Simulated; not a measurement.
`C[Se][GeH2][F]`. Total charge 0; spin multiplicity 1.

```xyz
9

C     1.544   -0.386   -0.348
Se   -0.015   -0.027   -1.477
Ge   -1.533    0.299    0.246
F    -1.187    1.809    1.052
H     2.357   -0.639   -1.027
H     1.347   -1.228    0.313
H     1.805    0.502    0.222
H    -2.947    0.426   -0.330
H    -1.373   -0.758    1.348
```

**Question.** List the harmonic frequencies (cm⁻¹, unscaled) at PBE0-D4/def2-TZVP. (An estimate is asked.)

**Answer.** The program gave: 51, 111, 135, 178, 306, 487, 607, 667, 681, 777, 837, 920, 933, 1309, 1462, 1471, 2156, 2185, 3080, 3180, 3188.

**Question.** Is this a minimum?

**Answer.** Yes, all 21 modes are real.

**Question.** Give the ideal-gas thermochemistry at 298.15 K and 1 bar (rigid rotor, harmonic oscillator; point group C1, symmetry number 1).

**Answer.** Zero-point energy 147.9 kJ/mol; H(298) − E = 168.6 kJ/mol; entropy 362.2 J/(mol·K), of which translation 174.1, rotation 116.3, vibration 71.8; G(298) − E = 60.7 kJ/mol. Modes under 100 cm⁻¹ are hindered rotations or soft bends, so the harmonic entropy is rough.

**Question.** And at 400, 500, 600, 800 and 1000 K?

**Answer.** 
```json
{"T (K)": "400", "H − E (kJ/mol)": "179.7", "S (J/mol/K)": "394.0", "G − E (kJ/mol)": "22.1"}
{"T (K)": "500", "H − E (kJ/mol)": "192.0", "S (J/mol/K)": "421.3", "G − E (kJ/mol)": "-18.7"}
{"T (K)": "600", "H − E (kJ/mol)": "205.4", "S (J/mol/K)": "445.8", "G − E (kJ/mol)": "-62.1"}
{"T (K)": "800", "H − E (kJ/mol)": "234.9", "S (J/mol/K)": "488.1", "G − E (kJ/mol)": "-155.6"}
{"T (K)": "1000", "H − E (kJ/mol)": "267.1", "S (J/mol/K)": "523.9", "G − E (kJ/mol)": "-256.9"}
```

**Question.** Rotational constants (cm⁻¹)?

**Answer.** 0.1787, 0.04974, 0.04496.

Wall-clock times of runs on this molecule (9 atoms): PBE0-D4/def2-TZVP relaxation, 24 s; PBE0-D4/def2-TZVP vibrational analysis, 93 s. They ran on 4 threads of Intel Xeon Platinum 8581C. The hosts were shared, and the program was a development build.
